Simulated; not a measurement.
U2+, configuration [Rn] 5f4.

Method: scalar-relativistic Kohn-Sham, LDA (Slater exchange, Perdew-Wang correlation), spin-polarised, spherical densities, point nucleus; open shells are filled with parallel spins first (spin-orbit coupling, left out, can overturn this in heavy ions); computed with a radial shooting solver on a logarithmic mesh with Libxc functionals.

Energy parts (hartree):
| part | energy |
|---|---|
| total | -27964.5099 |
| kinetic | 32923.3508 |
| electron-nucleus | -70811.4072 |
| Hartree | 10381.5559 |
| exchange-correlation | -458.0094 |

Orbitals (lengths in bohr, moments of r in powers of bohr; <r^-3> diverges for s and p1/2; r(max) is where P^2 peaks; r(90%) holds 90 % of the orbital's charge):
orbital  occ.  eigenvalue (hartree)  <r^-3>    r(max)  r(90%)      <r>
1s down     1             -4264.156       -  0.008119  0.0253  0.01364
1s up       1             -4264.156       -  0.008119  0.0253  0.01364
2s up       1             -797.5899       -   0.04829  0.0895  0.05730
2s down     1             -797.5894       -   0.04829  0.0895  0.05730
2p up       3             -662.4867   47500   0.04128  0.0874  0.05341
2p down     3             -662.4862   47500   0.04128  0.0874  0.05341
3s up       1             -201.5950       -    0.1367   0.217   0.1479
3s down     1             -201.5838       -    0.1367   0.217   0.1479
3p up       3             -164.1167   11520    0.1395   0.228   0.1522
3p down     3             -164.1051   11520    0.1395   0.228   0.1522
3d up       5             -131.6701    1280    0.1140   0.214   0.1384
3d down     5             -131.6609    1280    0.1140   0.214   0.1384
4s up       1             -51.57317       -    0.3044   0.458   0.3203
4s down     1             -51.56466       -    0.3044   0.458   0.3203
4p up       3             -39.33554    3030    0.3255   0.498   0.3452
4p down     3             -39.32774    3030    0.3256   0.498   0.3452
4d up       5             -27.05243   306.7    0.3286   0.530   0.3582
4d down     5             -27.04393   306.7    0.3286   0.530   0.3582
4f up       7             -14.02319   68.45    0.2852   0.550   0.3547
4f down     7             -14.01116   68.46    0.2852   0.550   0.3546
5s up       1             -11.73596       -    0.6327   0.942   0.6671
5s down     1             -11.69604       -    0.6322   0.940   0.6662
5p up       3              -7.95176   716.9    0.7040    1.07   0.7525
5p down     3              -7.89984   721.0    0.7031    1.07   0.7511
5d up       5              -3.99129   58.52    0.7983    1.29   0.8873
5d down     5              -3.92617   59.00    0.7965    1.29   0.8851
6s up       1              -2.17447       -     1.353    2.10    1.480
6s down     1              -2.10170       -     1.355    2.12    1.487
6p up       3              -1.28237   112.6     1.625    2.64    1.831
6p down     3              -1.22318   109.0     1.634    2.68    1.850
5f up       4              -0.52465   5.109     1.080    2.51    1.522
5f down     0              -0.45730   4.944     1.079    2.64    1.574

The highest occupied level is 5f up at -14.277 eV. Spin moment in Bohr magnetons: 4. Summed over all electrons, <r^2> = 58.11 bohr^2, which gives a Langevin (diamagnetic) susceptibility term of -46 x 10^-6 cm^3/mol. The density falls to 0.001 e/bohr^3 at r = 3.83 bohr.

The calculation behind this took 0.35 s of wall time on one thread (processor not recorded).
